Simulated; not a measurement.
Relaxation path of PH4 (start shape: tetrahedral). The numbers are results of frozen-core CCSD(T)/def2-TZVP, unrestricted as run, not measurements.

```xyz
5

P      0.0000     0.0000     0.0000
H      0.0000     0.0000     1.4524
H      1.3694     0.0000    -0.4841
H     -0.6847     1.1859    -0.4841
H     -0.6847    -1.1859    -0.4841
```
Charge 0, spin multiplicity 2.

Energy above the end point at the optimiser's evaluations (trial steps that it rejected included):

(evaluation, kcal/mol): (1, 40.10); (2, 19.67); (3, 14.43); (4, 11.34); (5, 10.36); (6, 9.07); (7, 8.70); (8, 7.94); (9, 6.73); (10, 6.48); (11, 5.87); (12, 4.23); (13, 2.52); (14, 1.53); (15, 0.76); (16, 0.34); (17, 0.13); (18, 0.05); (19, 0.03); (20, 0.05); (21, 0.01); (22, 0.00); (23, 0.00); (24, 0.00); (25, 0.00); (26, 0.00)

Distances along the way (Å):

```tsv
evaluation	H2–H3	P1–H3
1	2.37	1.45
6	2.07	1.51
11	2.30	1.99
16	3.16	3.30
21	3.77	4.18
26	4.07	4.57
```

Outcome: it ends as separated H3P + H (closest contact H2···H3 4.1 Å), SMILES P.[H]; very flat minimum (lowest mode 8i cm⁻¹; its symmetry is not resolved) (Cs). Which piece holds the spin is not read from the run. Distances between the pieces and their soft modes are only loosely converged. Another start of this set ends 5.75 kcal/mol lower at this level (four-coordinate with largest angles of 171° and 100°; C2v). <S²> of the reference = 0.75.
